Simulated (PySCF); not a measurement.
Highest orbital energy against ionisation energy along the halogens

Calculated with PySCF 2.14, no spin-orbit coupling. Each cell gives −ε(HOMO) / ΔSCF in eV; NIST values include spin-orbit coupling, (s) semi-empirical, (t) theoretical.

| species | UHF | LDA | PBE | PBE0 | r2SCAN | NIST (lowest levels) |
| --- | --- | --- | --- | --- | --- | --- |
| F²⁺ (x2c-TZVPPall, spin-free X2C) | 63.879 / 62.248 | 51.596 / 63.177 | 51.561 / 62.847 | 54.817 / 62.925 | 52.812 / 63.167 | 62.708 (s) |
| Cl²⁺ (x2c-TZVPPall, spin-free X2C) | 39.675 / 38.940 | 33.021 / 39.651 | 33.093 / 39.573 | 34.946 / 39.651 | 33.764 / 39.817 | 39.8 ± 0.11 (s) |
| Br²⁺ (x2c-TZVPPall, spin-free X2C) | 35.217 / 34.651 | 29.478 / 35.315 | 29.445 / 35.129 | 31.104 / 35.240 | 30.051 / 35.459 | 34.871 ± 0.019 |
| I²⁺ (x2c-TZVPPall, spin-free X2C) | 30.295 / 29.828 | 25.549 / 30.468 | 25.470 / 30.265 | 26.886 / 30.376 | 25.954 / 30.502 | 29.57 ± 0.025 |
| At²⁺ (x2c-TZVPPall, spin-free X2C) | 28.687 / 28.268 | 24.210 / 28.896 | 24.107 / 28.661 | 25.461 / 28.780 | 24.592 / 28.907 | 26.58 ± 0.05 (s) |

Question: How far is −ε(HOMO) from ΔSCF on average for each method, and why?

Answer: UHF 0.76 eV; LDA -6.73 eV; PBE -6.56 eV; PBE0 -4.75 eV; r2SCAN -6.14 eV. Hartree-Fock orbital energies lack relaxation and so exceed the ΔSCF value; semilocal functionals have convex E(N) from self-interaction, so their HOMO lies far too high; exact exchange moves hybrids part of the way back.
